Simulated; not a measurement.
Th, configuration [Rn] 6d1.5 7s2 7d0.5 (fractional occupations, a model configuration). Calculated with a radial shooting solver on a logarithmic mesh with Libxc functionals: scalar-relativistic Kohn-Sham, PBE, spin-polarised, spherical densities, point nucleus; open shells are filled with parallel spins first (spin-orbit coupling, left out, can overturn this in heavy ions).

Local quantities along the radius. ELF = 1/(1 + alpha^2) is the electron localisation function; alpha = (tau - tau_W)/tau_unif compares the Pauli kinetic energy density with that of the uniform gas (summed over spins); 4 pi r^2 rho is in e/bohr. tau is taken from the large components.

r (bohr)    ELF    alpha  4 pi r^2 rho
0.00115   1.000  0.02239         23.87
0.001648  0.999  0.02725         37.45
0.002362  0.999  0.03562         56.47
0.003386  0.997  0.05124         80.46
0.004853  0.993  0.08384         105.8
0.0069    0.975   0.1593         124.5
0.00989   0.881   0.3674         128.5
0.01418   0.551   0.9026         118.1
0.02032   0.335    1.411         115.6
0.02912   0.547   0.9093         144.5
0.04174   0.744   0.5867         175.3
0.05983   0.531   0.9390         154.9
0.08576   0.383    1.270         142.0
0.1229    0.697   0.6596         168.2
0.1762    0.439    1.131         119.7
0.2525    0.477    1.047         109.2
0.362     0.700   0.6551         105.4
0.5147    0.327    1.434         48.35
0.7377    0.629   0.7684         34.53
1.057     0.443    1.121         17.74
1.516     0.491    1.018         8.989
2.172     0.527   0.9474         4.477
3.114     0.294    1.550         1.736
4.463     0.523   0.9559        0.6826
6.397     0.076    3.479        0.1243
9.169     0.004    15.03       0.02792
13.14     0.038    5.022       0.04574
18.84     0.024    6.334       0.02235
27        0.002    20.77      0.002626

On this mesh the ELF has minima near r = 0.020, 0.071, 0.21, 0.51, 1.3, 3.1 bohr, which separate the shells, and maxima near 0.042 (0.74), 0.12 (0.70), 0.36 (0.70), 0.74 (0.63), 1.8 (0.62), 4.5 (0.52).

Run time: the run behind this took 1.4 s on one thread of Arm Neoverse N1. The host was shared with other jobs, which can slow a run.
